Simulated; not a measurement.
Start from `C[O][InH][O]C` and change one atom or group to get `C[O][InH][C]#N`.

PBE0-D4/def2-TZVP geometries, multiplicity 1. Each molecule was computed in one conformer, which needn't be the lowest.

Elements past krypton have def2 core potentials.

```json
{"property": "size of the dipole moment (ωB97M-V/def2-TZVPP) / D", "`C[O][InH][O]C`": "1.91"}
{"property": "HOMO–LUMO gap (B3LYP/def2-TZVPP) / eV", "`C[O][InH][O]C`": "5.67"}
{"property": "size of the dipole moment (PBE/def2-TZVPP) / D", "`C[O][InH][O]C`": "1.60"}
{"property": "LUMO energy (PBE/def2-TZVPP) / eV", "`C[O][InH][O]C`": "-1.87"}
{"property": "LUMO energy (B3LYP/def2-TZVPP) / eV", "`C[O][InH][O]C`": "-1.39"}
{"property": "size of the dipole moment (B3LYP/def2-TZVPP) / D", "`C[O][InH][O]C`": "1.80"}
```

(1) Give the same properties after the change, and the shifts. (Best estimate.)

Results:

(1) The calculation gave: 
| property | `C[O][InH][C]#N` | shift |
| --- | --- | --- |
| size of the dipole moment (ωB97M-V/def2-TZVPP) / D | 3.12 | 1.21 |
| HOMO–LUMO gap (B3LYP/def2-TZVPP) / eV | 5.29 | -0.38 |
| size of the dipole moment (PBE/def2-TZVPP) / D | 3.02 | 1.42 |
| LUMO energy (PBE/def2-TZVPP) / eV | -2.93 | -1.06 |
| LUMO energy (B3LYP/def2-TZVPP) / eV | -2.50 | -1.11 |
| size of the dipole moment (B3LYP/def2-TZVPP) / D | 3.10 | 1.30 |

With PBE0 the HOMO falls by 0.69 eV and the LUMO falls by 1.10 eV, so the gap narrows by about 0.41 eV. PBE moves the HOMO by -0.77 eV and ωB97M-V by -0.69 eV. The zero-point energy changes by -87.1 kJ/mol with -9 modes. Dipoles are sizes alone; their direction can turn.

B3LYP here is the variant with VWN-RPA as its local correlation; programs differ in this.

Positive LUMOs are unbound, so they and the gaps depend on the basis.

Wall-clock times of runs on species here (9 to 12 atoms): PBE0-D4/def2-TZVPP single point (2 runs), 1.9 to 3.5 s each; B97M-V/def2-TZVPP single point (2 runs), 7 to 11 s each; wB97M-V/def2-TZVPP single point (2 runs), 8 to 15 s each; PBE0-D4/def2-TZVP relaxation (2 runs), 23 s to 2.6 min each; PBE0-D4/def2-TZVP vibrational analysis (2 runs), 2.2 to 3.9 min each. They ran on 4 threads of Arm Neoverse V1 or Arm Neoverse V2. The hosts were shared, and the program was a development build.
